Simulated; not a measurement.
All-electron atom: Cm+ in [Rn] 5f7 7s2. All-electron calculation, Dirac Kohn-Sham, Slater X-alpha with alpha = 0.601, spin-unpolarised, spherical densities, point nucleus; open shells fill j = l - 1/2 first. Program: a radial shooting solver on a logarithmic mesh with Libxc functionals.

Unscreened Slater integrals over Kohn-Sham orbitals (hartree). Large and small components are both included.

integral            value
F0(7s1/2,7s1/2)   0.25307
F0(7s1/2,5f7/2)   0.31831
G3(7s1/2,5f7/2)  0.021069
F0(7s1/2,5f5/2)   0.31930
G3(7s1/2,5f5/2)  0.019561
F0(7s1/2,6p3/2)   0.30767
G1(7s1/2,6p3/2)  0.038823
F0(5f7/2,5f7/2)   0.71926
F2(5f7/2,5f7/2)   0.35081
F4(5f7/2,5f7/2)   0.22694
F6(5f7/2,5f7/2)   0.16586
F0(5f7/2,5f5/2)   0.73065
F2(5f7/2,5f5/2)   0.35692
F4(5f7/2,5f5/2)   0.23110
G2(5f7/2,5f5/2)   0.35644
G4(5f7/2,5f5/2)   0.23085
G6(5f7/2,5f5/2)   0.16881
F0(5f7/2,6p3/2)   0.57424
F2(5f7/2,6p3/2)   0.25201
G2(5f7/2,6p3/2)   0.16882
G4(5f7/2,6p3/2)   0.12343
F0(5f5/2,5f5/2)   0.74252
F2(5f5/2,5f5/2)   0.36360
F4(5f5/2,5f5/2)   0.23572
F0(5f5/2,6p3/2)   0.57959
F2(5f5/2,6p3/2)   0.25037
G2(5f5/2,6p3/2)   0.16241
G4(5f5/2,6p3/2)   0.11958
F0(6p3/2,6p3/2)   0.51049
F2(6p3/2,6p3/2)   0.27807

Cost: the calculation behind this took 0.25 s (wall time) on one thread (processor not recorded).
